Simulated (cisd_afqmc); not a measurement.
Input (AFQMC/CISD/cc-pVDZ; cisd_afqmc is a phaseless AFQMC code with CISD trial states that reads the integrals written by the unnamed code):

Unnamed-code input:
```python
import cisd_afqmc

open("ham.yaml", "w").write("""\
crystal:
  periodic: [false, false, false]
  atoms:
    - {symbol: C, position_ang: [0.03804990, -0.10938568, 0.78300651]}
    - {symbol: N, position_ang: [0.07994917, 0.07782734, -0.51499164]}
    - {symbol: H, position_ang: [-1.04594704, -0.20624038, 1.03649872]}
    - {symbol: H, position_ang: [-0.72194986, 0.12341009, -1.15059409]}
    - {symbol: H, position_ang: [0.97995333, 0.19435300, -0.97900222]}
basis:
  gaussian:
    orbitals: cc-pVDZ
magnetization: {spin_polarized: false}
correlation: {method: ccsd, electrons: outside_noble_gas, hamiltonian_folder: ham}
""")
rep = cisd_afqmc.dft("ham.yaml")
e_ccsd = rep["correlation"]["coupled_cluster"]["energy"]["hartree"]
out = cisd_afqmc.run("ham", e_ccsd, trial="CISD", walkers=2000, populations=1, threads=12, dt=0.005, steps=40, early=24, settle=10, least=100,
    cut=5e-5, rank_cut=2e-4, target=0.0004, seconds=1000, seed=4, memory=62639, gpu=True)
```

Output:

```
orbitals 41, occupied [6], factors 236 of 398, rank of the doubles 115 of 210
E(HF) = -93.989319
E(CCSD) on the cut factors = -94.307276, shift to the whole factors -0.000011
Energy of the trial state on the determinant = -94.307285
  tau behind 7.2 of longer steps, mean of the populations' last blocks
   2.0  -94.31776
   4.0  -94.31803
   6.0  -94.31711
   8.0  -94.31778
  10.0  -94.31866
  12.0  -94.31675
  14.0  -94.31772
  16.0  -94.31821
  18.0  -94.31787
  20.0  -94.31828
  22.0  -94.31873
blocks 100 (0 outliers left out), error by blocks joined: 1: 0.00011, 2: 0.00014, 4: 0.00017, 8: 0.00020
E(AFQMC/CISD) = -94.31791 +/- 0.00020
```
